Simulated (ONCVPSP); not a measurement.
# uranium (U): excitation energies, all-electron against ONCV

| Quantity | Value |
| --- | --- |
| Element | U |
| Generator | ONCVPSP 4.0.1 |
| Type | optimised norm-conserving Vanderbilt (ONCV) |
| Functional | revPBE |
| Relativity | scalar-relativistic |
| Frozen core | [Xe] 4f14 5d10 |
| Valence charge | 14 |
| Reference configuration | 5f2 6s2 6p6 6d2 7s2 |
| Partial waves | 6s+7s: rc 2.50 bohr, ncon 3, nbas 6, qcut 6.2 1/bohr, 2 projectors; 6p: rc 2.30 bohr, ncon 5, nbas 8, qcut 6 1/bohr, 2 projectors, debl 0.9 Ha; 6d: rc 4.00 bohr, ncon 5, nbas 10, qcut 4.1 1/bohr, 1 projector; 5f: rc 1.65 bohr, ncon 5, nbas 8, qcut 10.6 1/bohr, 3 projectors, debl 3 Ha |
| Local potential | polynomial inside 1.65 bohr (lpopt 2, dvloc0 1 Ha) |
| Core correction | none |

In the p channel the program set the typed energies aside and used -0.929, 0.250 Ha.

Energies are relative to the spin-unpolarised reference configuration 5f2 6s2 6p6 6d2 7s2; without spin polarisation the order of configurations can differ from experiment.

| valence configuration | charge | ΔE all-electron (eV) | error AE − PS (meV) |
| --- | --- | --- | --- |
| 5f3 6s2 6p6 6d1 7s2 | 0 | -2.170 | -83 |
| 5f3 6s2 6p6 6d1 7s1 | +1 | 4.458 | -71 |
| 5f3 6s2 6p6 6d1 7s0 | +2 | 16.371 | -57 |
| 5f4 6s2 6p6 6d1 7s0 | +1 | 5.654 | -119 |

Levels in the configuration 5f3 6s2 6p6 6d1 7s1:

| level | all-electron (eV) | pseudo (eV) |
| --- | --- | --- |
| 5f | -9.331 | -9.309 |
| 6s | -53.883 | -53.683 |
| 6p | -29.276 | -29.291 |
| 6d | -7.799 | -7.829 |
| 7s | -9.181 | -9.163 |

Run time: the ONCVPSP run behind this needed 7.5 s of wall time on one thread (processor not recorded).
